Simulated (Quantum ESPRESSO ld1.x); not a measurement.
Species: the ytterbium ion Yb3+. Configuration: [Xe] 4f12.5 5f0.5 (fractional occupations, a model configuration). Calculated with ld1.x of Quantum ESPRESSO 7.5: scalar-relativistic Kohn-Sham, exchange-only LDA, spin-polarised, spherical densities, point nucleus; open shells are filled with parallel spins first.

X-ray form factor f0, the Fourier transform of the density (f0(0) = 67):

| sin(theta)/lambda (1/angstrom) | f0 (electrons) |
|---|---|
| 0.05 | 66.253 |
| 0.1 | 64.376 |
| 0.15 | 61.826 |
| 0.2 | 58.796 |
| 0.25 | 55.483 |
| 0.3 | 52.109 |
| 0.4 | 45.781 |
| 0.5 | 40.377 |
| 0.6 | 35.848 |
| 0.8 | 28.710 |
| 1 | 23.511 |
| 1.25 | 19.192 |
| 1.5 | 16.507 |
| 2 | 13.004 |

Time and hardware: the calculation behind this took 1.8 s of wall time on one thread (processor not recorded).
